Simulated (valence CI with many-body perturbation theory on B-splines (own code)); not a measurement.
E1 line list for Cn⁴⁷⁺

Calculated by relativistic CI+MBPT: five valence electrons over a frozen Dirac-Fock core [Kr] 4d10 4f14, a basis of 11 s, 11 p, 10 d, 8 f, 5 g, 2 h functions for each j, with the one-electron correlation potential Σ1, the two-electron term Σ2, the three-electron term Σ3, Breit, model QED; selected CI, second order for the rest, scaled by the run's own slope (own B-spline code, finite nucleus).

The last digits are not significant, and no measured levels were compared; by estimate large intervals hold to a few tenths of a per cent, small ones and those within an open d or f shell to about a per cent. The list stops below the first excitations out of the core. The start configuration was taken from a lighter ion of the sequence.

Lines 1 to 7 of 7 in falling wavelength, among levels below 3021800 cm⁻¹, chosen from the strongest by gf and those to the six lowest levels. Wavelengths and rates use the calculated energies. Electric multipoles are in the length gauge, E1 and E2 with the static RPA response of the core. Weak lines are less certain than strong ones. Lines between different terms over intervals too small for the method are left out, as are lines whose strength nearly cancels.

Levels are named by their leading jj configuration (3d3/2^4 stands for four electrons in 3d with j = 3/2), which in mixed levels can hold well under half, so a name can repeat and another be missing.

```csv
λ vac (Å),Upper,Lower,A (s⁻¹),S (a.u.)
294.6,(5s^2 5p1/2 5p3/2^2) J=3/2,(5s^2 5p1/2^2 5d5/2) J=5/2,3.25e+05,1.64e-05
267.2,(5s^2 5p1/2 5p3/2^2) J=5/2,(5s^2 5p1/2^2 5d5/2) J=5/2,1.31e+06,7.42e-05
133.2,(5s^2 5p1/2 5p3/2^2) J=3/2,(5s^2 5p1/2^2 5d3/2) J=3/2,7.04e+04,3.28e-07
127.3,(5s^2 5p1/2 5p3/2^2) J=5/2,(5s^2 5p1/2^2 5d3/2) J=3/2,5.63e+06,3.44e-05
119.7,(5s^2 5p1/2 5p3/2^2) J=1/2,(5s^2 5p1/2^2 5d3/2) J=3/2,6.23e+06,1.06e-05
73.00,(5s^2 5p1/2^2 5d3/2) J=3/2,(5s^2 5p1/2^2 5p3/2) J=3/2,5.89e+10,4.52e-02
56.14,(5s^2 5p1/2^2 5d5/2) J=5/2,(5s^2 5p1/2^2 5p3/2) J=3/2,8.40e+11,4.40e-01
```

The run behind this took 2.4 min of wall time on one thread of Intel Xeon Platinum 8259CL (Skylake/Cascade Lake). The host was shared, so the time is rough.
